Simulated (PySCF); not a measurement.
# `C=C(CC)C(=O)Cl` in a uniform electric field

Compound: C₅H₇ClO.
Cartesian coordinates in Å at the GFN2-xTB, normal-mode sample at 300 K level; atoms count from 1:
```xyz
14
C5H7ClO angstrom
C     -1.1528    1.2032   -0.7337
C     -0.5753    0.3605    0.0665
C      0.8760    0.3275    0.4680
C      1.6133   -0.7728   -0.3342
C     -1.4060   -0.6574    0.6837
O     -1.1226   -1.2079    1.7140
Cl    -3.0267   -0.8434    0.0640
H     -0.5606    1.8613   -1.3601
H     -2.1755    1.2799   -1.0709
H      0.8899    0.0141    1.5262
H      1.2287    1.3739    0.3196
H      1.6106   -0.4635   -1.4058
H      2.6532   -0.9248    0.1055
H      1.1235   -1.7608   -0.2706
```

Level: CAM-B3LYP/def2-SVPD (PySCF); nuclei fixed, core orbitals frozen in the response. Permanent dipole (1.375, 1.962, -2.070) D (1 au = 2.5417 D). Static polarisability (au):

```
x    88.42   0.02   6.11
y     0.02  73.75 -11.92
z     6.11 -11.92  70.64
```

Only the terms in μ and α are kept: μ(F) = μ + αF and ΔE = −μ·F − ½ F·αF.

Question: Apply 0.01 au along ±x, ±y and ±z in turn. Tabulate induced and total dipoles and both energy terms.

Answer: 
| field along | induced x (D) | induced y (D) | induced z (D) | total size (D) | −μ·F (kJ/mol) | −½F·αF (kJ/mol) |
| --- | --- | --- | --- | --- | --- | --- |
| +x | 2.247 | 0.001 | 0.155 | 4.543 | -14.203 | -11.607 |
| −x | -2.247 | -0.001 | -0.155 | 3.092 | +14.203 | -11.607 |
| +y | 0.001 | 1.875 | -0.303 | 4.716 | -20.267 | -9.682 |
| −y | -0.001 | -1.875 | 0.303 | 2.240 | +20.267 | -9.682 |
| +z | 0.155 | -0.303 | 1.795 | 2.274 | +21.382 | -9.273 |
| −z | -0.155 | 0.303 | -1.795 | 4.643 | -21.382 | -9.273 |

Question: For the field (-0.0020, -0.0090, 0.0050) au, what is the induced dipole, and what angle does it make with the field?

Answer: αF = (-0.372, -1.839, 1.139) D, at 3.0° to the field. The polarisability along this direction, F·αF/F², is 82.23 au, against a mean of 77.60 au.

Question: Which field along μ doubles the dipole in that direction (linear response)?

Answer: The polarisability along the dipole is 81.39 au, so F = 1.2457 au / 81.39 au = 0.0153 au = 0.79 V/Å; higher-order terms are ignored.

Question: What field makes μF equal to kT at 400 K?

Answer: kT = 1.2667 × 10⁻³ Eh, so F = 0.00102 au = 5.23 MV/cm.

Question: A unit point charge sits 11 Å away. Estimate the induction energy −αe²/2R⁴ with the mean polarisability, treating the molecule as a point.

Answer: R = 20.79 bohr, so the energy is −77.6/(2 × 20.79⁴) Eh = -0.546 kJ/mol. The charge–dipole term at its most favourable orientation, −μe/R², is -7.57 kJ/mol.

The geometry is no minimum: it is one classical normal-mode sample at 300 K about the GFN2-xTB minimum, 0.47 eV above it at that level.

The TDDFT CAM-B3LYP/def2-SVPD run behind this (14 atoms in its input) took 34 s of wall time on one thread of Arm Neoverse V2, with a peak memory of 0.95 GiB. The host was shared with other jobs.
